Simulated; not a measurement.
Reactions of C₂H₇AlSe, SMILES `C[CH2][AlH][SeH]`.

Isolated molecules relaxed with PBE0-D4/def2-TZVP; ΔE leaves out vibrations. CBS: MP2 limit from def2 TZ/QZ plus the TZ coupled-cluster correction, frozen cores. This one scheme is used for every species. Elements past krypton have def2 core potentials. For Ge, I, Se outer-core shells are correlated without core-valence functions, which leaves a few kJ/mol of doubt a bond. Scalar relativity is left out up to krypton. Each species was taken in one conformer, which may not be the lowest. Close contacts that the SMILES don't draw, and that count in the energies: Se···Al 2.70 Å in `[AlH2][CH2][SiH2][SeH]`.

**Question.** Order these by ΔE at CCSD(T)/CBS, lowest first. (Best estimate.)
A. `C[CH2][AlH][SeH]` + HI → `C[CH2][AlH][I]` + H₂Se
B. `C[CH2][AlH][SeH]` + `C#C` → `C#C[SeH]` + `C[CH2][AlH2]`
C. `C[CH2][AlH][SeH]` + `C[SiH](F)CN` → `C[CH2][AlH][CH2]N` + `C[SiH](F)[SeH]`
D. `C[CH2][AlH][SeH]` + `[CH3][Al]([NH2])[OH]` → `[NH2][AlH][SeH]` + `C[CH2][Al]([CH3])[OH]`
E. `C[CH2][AlH][SeH]` + `[AlH2][CH2][SiH3]` → `[AlH2][CH2][SiH2][SeH]` + `C[CH2][AlH2]`
F. `C[CH2][AlH][SeH]` + `Cl[SiH2][NH][GeH3]` → `CC[N]([GeH3])[SiH2]Cl` + `[AlH2][SeH]`

**Answer.** A (-0.35 eV), D (+0.05 eV), E (+0.37 eV), F (+0.62 eV), C (+0.82 eV), B (+1.89 eV).

Largest T1 diagnostic: 0.013, for `C#C`.

Wall times of runs on species here: PBE0-D4/def2-TZVP vibrational analysis (16 runs), 3.6 s to 4.6 min each. They ran on 2 to 4 threads of various AMD EPYC, Arm Neoverse and Intel Xeon processors (where recorded), plus one NVIDIA H100 GPU for one of the runs. Some shared hosts and GPUs; development build.
